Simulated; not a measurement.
Which is lower?

The two ends of one reaction step of C$_{6}$H$_{15}$BO, singlet (PBE0-D4/def2-TZVP).

A:

B1  (-1.451, 0.158, 0.105)
C2  (1.216, -1.518, -0.194)
C3  (-2.798, 0.557, -0.607)
C4  (-1.498, -0.302, 1.616)
O5  (-0.342, 0.270, -0.670)
C6  (1.030, -0.019, -0.378)
C7  (1.790, 0.445, -1.611)
C8  (1.504, 0.764, 0.838)
H9  (0.682, -1.888, 0.681)
H10  (2.275, -1.754, -0.069)
H11  (0.848, -2.050, -1.074)
H12  (-2.644, 1.069, -1.558)
H13  (-3.384, -0.350, -0.805)
H14  (-3.429, 1.179, 0.036)
H15  (-2.441, -0.814, 1.827)
H16  (-0.682, -0.933, 1.966)
H17  (-1.501, 0.597, 2.245)
H18  (1.640, 1.515, -1.767)
H19  (1.429, -0.083, -2.496)
H20  (2.860, 0.254, -1.502)
H21  (1.302, 1.829, 0.699)
H22  (1.014, 0.436, 1.754)
H23  (2.581, 0.637, 0.966)
(Å)

B:

```json
{"atom": "B1", "x (Å)": "-1.4730", "y (Å)": "-0.8620", "z (Å)": "0.3281"}
{"atom": "C2", "x (Å)": "-0.2884", "y (Å)": "-1.7674", "z (Å)": "-0.1684"}
{"atom": "C3", "x (Å)": "-2.5575", "y (Å)": "-0.3864", "z (Å)": "-0.6971"}
{"atom": "C4", "x (Å)": "-1.5585", "y (Å)": "-0.4260", "z (Å)": "1.8318"}
{"atom": "O5", "x (Å)": "0.1693", "y (Å)": "1.7268", "z (Å)": "-0.3313"}
{"atom": "C6", "x (Å)": "1.3048", "y (Å)": "1.3200", "z (Å)": "-0.3846"}
{"atom": "C7", "x (Å)": "1.9729", "y (Å)": "1.0069", "z (Å)": "-1.6948"}
{"atom": "C8", "x (Å)": "2.1252", "y (Å)": "1.0979", "z (Å)": "0.8567"}
{"atom": "H9", "x (Å)": "-0.6239", "y (Å)": "-2.8060", "z (Å)": "-0.0258"}
{"atom": "H10", "x (Å)": "0.6290", "y (Å)": "-1.6700", "z (Å)": "0.4188"}
{"atom": "H11", "x (Å)": "-0.0605", "y (Å)": "-1.6668", "z (Å)": "-1.2329"}
{"atom": "H12", "x (Å)": "-2.1476", "y (Å)": "0.5298", "z (Å)": "-1.1472"}
{"atom": "H13", "x (Å)": "-2.7173", "y (Å)": "-1.0844", "z (Å)": "-1.5239"}
{"atom": "H14", "x (Å)": "-3.5207", "y (Å)": "-0.1182", "z (Å)": "-0.2574"}
{"atom": "H15", "x (Å)": "-2.5767", "y (Å)": "-0.4494", "z (Å)": "2.2303"}
{"atom": "H16", "x (Å)": "-0.8945", "y (Å)": "-0.9698", "z (Å)": "2.5084"}
{"atom": "H17", "x (Å)": "-1.2549", "y (Å)": "0.6304", "z (Å)": "1.8546"}
{"atom": "H18", "x (Å)": "2.9623", "y (Å)": "1.4684", "z (Å)": "-1.7489"}
{"atom": "H19", "x (Å)": "1.3532", "y (Å)": "1.3431", "z (Å)": "-2.5239"}
{"atom": "H20", "x (Å)": "2.1223", "y (Å)": "-0.0747", "z (Å)": "-1.7691"}
{"atom": "H21", "x (Å)": "2.9076", "y (Å)": "1.8617", "z (Å)": "0.9097"}
{"atom": "H22", "x (Å)": "1.4971", "y (Å)": "1.1668", "z (Å)": "1.7428"}
{"atom": "H23", "x (Å)": "2.6297", "y (Å)": "0.1291", "z (Å)": "0.8240"}
```

Computed with an electronic-structure code (basis: def2-TZVPP); correlated methods freeze the cores. B3LYP uses VWN-RPA correlation.

(1) Which structure is lower at CCSD(T), and by how much? (To be estimated.)

No T1 diagnostic of these runs exceeds 0.012.

Results:

(1) By the calculation: A, by 36.42 kcal/mol (electronic energy, against the other). By their contacts, A is C₆H₁₅BO ([CH3][B]([CH3])[O][C]([CH3])([CH3])[CH3]) and B is a complex of C₃H₉B ([CH3][B]([CH3])[CH3]) + C₃H₆O (CC(C)=O).

All methods give the same order:

| method | E(B) − E(A) (kcal/mol) |
| --- | --- |
| SPW92 | 43.76 |
| PBE-D4 | 32.25 |
| BLYP-D4 | 29.56 |
| r2SCAN-D4 | 34.13 |
| B97M-V | 33.22 |
| PBE0-D4 | 35.42 |
| B3LYP-D4 | 32.29 |
| r2SCAN0-D4 | 36.56 |
| BHLYP-D4 | 35.23 |
| CAM-B3LYP-D4 | 35.20 |
| wB97X-V | 35.42 |
| wB97M-V | 35.30 |
| B2PLYP | 32.95 |
| PBE-QIDH | 38.19 |
| RPA on PBE | 35.80 |
| HF | 29.08 |
| MP2 | 38.05 |
| CCSD | 36.05 |
| CCSD(T) | 36.42 |

Labels in which every atom is bracketed show which atoms are joined, not bond orders.

For scale, one of the runs: CCSD(T)/def2-TZVPP, 458 basis functions, launched by `dft run in.yaml --threads 4 --pin off --events-out ev --progress --plain --max-ram 66560MiB --backend cuda --devices 0, --max-vram 37GiB`. Hardware: 4 CPU threads of an AMD EPYC 7R13 and a share of one NVIDIA H100, shared host. Wall time 71 s; peak host memory 0.94 GiB.
